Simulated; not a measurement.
Reactions of CH7BGeO (`BO[CH2][GeH3]`).

Calculated with an electronic-structure code (gas phase, PBE0-D4/def2-TZVP geometries, no zero-point term in ΔE). CBS: MP2 limit from def2 TZ/QZ plus the TZ coupled-cluster correction, frozen cores. This one scheme is used for every species. DFT in def2-TZVPP. Open shells (•) are unrestricted, without spin–orbit coupling. For Ge outer-core shells are correlated without core-valence functions, which leaves a few kJ/mol of doubt a bond. Scalar relativity is left out up to krypton. Each species was taken in one conformer, which may not be the lowest.

```tsv
reaction	MP2/CBS(def2) (kJ/mol)	CCSD/CBS(def2) (kJ/mol)	B2PLYP (kJ/mol)	ωB97X-V (kJ/mol)	CCSD(T)/CBS(def2) (kJ/mol)
`BO[CH2][GeH3]` → `[CH2][GeH3]`• + `B[O]`•	394	331	319	330	341
`BO[CH2][GeH3]` + H₂S → `S[CH2][GeH3]` + `BO`	-56	-47	-43	-42	-48
`BO[CH2][GeH3]` + `[BH2][AlH][OH]` → `B[O][AlH][BH2]` + `O[CH2][GeH3]`	11	7	8	8	10
`BO[CH2][GeH3]` + `C1=CN1` → `[GeH3][CH2]N1C=C1` + `BO`	-50	-38	-36	-35	-40
```

Largest T1 diagnostic: 0.040, for `B[O]`•, so its coupled-cluster energy is less sure.

Wall-clock times of runs on species here: PBE0-D4/def2-TZVP vibrational analysis (9 runs), 2.9 s to 2.3 min each. They ran on 2 threads of various AMD EPYC and Arm Neoverse processors (where recorded). Some shared hosts; development build.
